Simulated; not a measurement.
Reaction (cleavage of the Si–Ge bond): `C[SiH2][GeH2][SH]` + H₂Te → `C[SiH2][TeH]` + `[SH][GeH3]`

Gas-phase electronic energies from the program, PBE0-D4/def2-TZVP geometries. CBS: MP2 limit from def2 TZ/QZ plus the TZ coupled-cluster correction, frozen cores. DFT in def2-TZVPP. B3LYP here is the variant with VWN-RPA as its local correlation; programs differ in this. def2 core potentials past Kr. For Ge, Te outer-core shells are correlated without core-valence functions, which leaves a few kJ/mol of doubt a bond. Scalar relativity is left out up to krypton. One conformer a species, not always the lowest.

| level | ΔE (kJ/mol) | difference from CCSD(T)/CBS |
| --- | --- | --- |
| PBE-D4 | -35.4 | 8.2 |
| PBE0-D4 | -39.1 | 4.5 |
| B3LYP-D4 | -37.6 | 6.0 |
| ωB97X-V | -40.7 | 2.9 |
| B2PLYP | -42.7 | 0.9 |
| PBE | -37.3 | 6.3 |
| r2SCAN | -41.0 | 2.6 |
| PBE0 | -41.0 | 2.6 |
| B3LYP | -40.3 | 3.3 |
| MP2/def2-TZVPP | -47.0 | -3.4 |
| SCS-MP2/def2-TZVPP | -45.5 | -1.9 |
| CCSD/def2-TZVPP | -38.9 | 4.7 |
| CCSD(T)/def2-TZVPP | -38.2 | 5.4 |
| HF/def2-QZVPP | -52.4 | -8.8 |
| SCS-MP2/def2-QZVPP | -49.3 | -5.7 |
| MP2/CBS(def2) | -52.4 | -8.8 |
| CCSD(T)/CBS | -43.6 | 0 |

Largest T1 diagnostic among the species: 0.011.

From PBE to PBE0 (25 % exact exchange), in def2-TZVPP and without D4, ΔE moves by −3.7 kJ/mol. In def2-TZVPP, CCSD(T) changes the Hartree–Fock value by +12.8 kJ/mol (the triples alone add +0.7 kJ/mol) and MP2 changes it by +3.9 kJ/mol.

CCSD(T)/CBS has its own doubt, a few kJ/mol and more with outer-core shells, so smaller differences from it don't rank the levels.

Wall times of runs on species here (3 to 12 atoms): PBE-D4/def2-TZVPP single point (4 runs), 0.3 to 3.4 s each; B3LYP-D4/def2-TZVPP single point (4 runs), 0.35 to 8 s each; PBE0-D4/def2-TZVP relaxation (4 runs), 1.4 to 46 s each; CCSD(T)/def2-TZVPP single point (4 runs), 0.75 s to 5.3 min each. They ran on 2 to 4 threads of Arm Neoverse V1 (where recorded). Some hosts were shared, so the times are rough. The program was a development build.
